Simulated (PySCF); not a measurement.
Excitations are Tamm–Dancoff values on a coarser integration grid. The basis has no diffuse functions, so Rydberg states are missing or too high.

Cartesian coordinates (Å):
```xyz
24

B     -0.5539    -1.3241     0.4404
B      1.0566    -0.8503     1.0443
B     -1.2490     0.9047    -1.2570
B      1.0807     0.8303     1.4495
B     -0.4381    -0.0925     1.6809
B      0.7859    -1.0669    -0.7058
B     -0.8977    -0.7879    -1.2261
B      0.4122     0.3598    -1.6513
B      1.7034     0.3186    -0.1512
B     -1.7294    -0.0513     0.1809
H     -1.0226    -2.3611     0.8153
H      1.7289    -1.6290     1.6553
H     -1.9753     1.5397    -1.9634
H      1.6879     1.4227     2.2922
H     -0.8897    -0.2060     2.7830
H      1.4349    -1.8894    -1.2871
H     -1.4226    -1.5283    -2.0058
H      0.8537     0.5763    -2.7419
H      2.8531     0.5126    -0.4190
H     -2.8891    -0.1421     0.4601
H     -0.0631     1.5268    -1.2352
H     -1.5180     1.2475     0.0095
H      1.2529     1.4848     0.2937
H     -0.2020     1.2055     1.5385
```
Charge 0, spin multiplicity 1.

**Question.** What HOMO, T1 excitation (TDA), S1–T1 gap (TDA), HOMO–LUMO gap, total energy, S1 excitation (TDA), S1 oscillator strength and LUMO does PBE-D3(BJ)/def2-SVP // B3LYP-D3(BJ)/def2-SVP run with PySCF give?

**Answer.** 
| Property | Result |
|---|---|
| HOMO | -7.57 eV |
| T1 excitation (TDA) | 3.74 eV |
| S1–T1 gap (TDA) | 0.57 eV |
| HOMO–LUMO gap | 4.00 eV |
| total energy | -6977.20 eV |
| S1 excitation (TDA) | 4.30 eV |
| S1 oscillator strength | 0.002 |
| LUMO | -3.57 eV |
